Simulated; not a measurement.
C3H10OSi (`CC[SiH2]CO`). The species carries charge 0 and has multiplicity 1.

Z-matrix (Å, degrees):
```
C
C 1 1.526
H 1 1.093 2 111.7
H 1 1.094 2 111.9 3 -120.2
H 1 1.093 2 111.3 3 120.2
Si 2 1.880 1 113.9 3 -179.3
H 2 1.096 1 110.7 3 58.2
H 2 1.095 1 110.3 3 -57.8
C 6 1.895 2 109.8 1 -58.8
H 6 1.489 2 109.8 1 -179.6
H 6 1.493 2 109.9 1 60.8
O 9 1.425 6 112.5 2 -53.4
H 9 1.100 6 110.9 2 72.1
H 9 1.093 6 109.5 2 -171.3
H 12 0.960 9 108.5 6 60.8
```

**Question.** List the harmonic frequencies (cm⁻¹, unscaled) at PBE0-D4/def2-TZVP. (Estimate.)

**Answer.** Computed: 55, 104, 145, 209, 234, 245, 332, 502, 601, 642, 687, 729, 807, 868, 937, 981, 984, 1052, 1063, 1150, 1257, 1260, 1290, 1378, 1409, 1451, 1462, 1492, 1499, 2191, 2212, 3001, 3040, 3041, 3079, 3094, 3108, 3116, 3864.

**Question.** Is this a minimum?

**Answer.** Yes, all 39 modes are real.

**Question.** Give the ideal-gas thermochemistry at 298.15 K and 1 bar (rigid rotor, harmonic oscillator; point group C1, symmetry number 1).

**Answer.** Zero-point energy 326.4 kJ/mol; H(298) − E = 350.2 kJ/mol; entropy 364.9 J/(mol·K), of which translation 165.0, rotation 112.8, vibration 87.1; G(298) − E = 241.4 kJ/mol. Modes under 100 cm⁻¹ are hindered rotations or soft bends, so the harmonic entropy is rough.

**Question.** Rotational constants (cm⁻¹)?

**Answer.** 0.1682, 0.08304, 0.0666.

Wall times of runs on this molecule (15 atoms): PBE0-D4/def2-TZVP relaxation, 26 s; PBE0-D4/def2-TZVP vibrational analysis, 3.5 min. They ran on 4 threads of AMD EPYC 7B13. The hosts were shared with other jobs. The program was a development build.
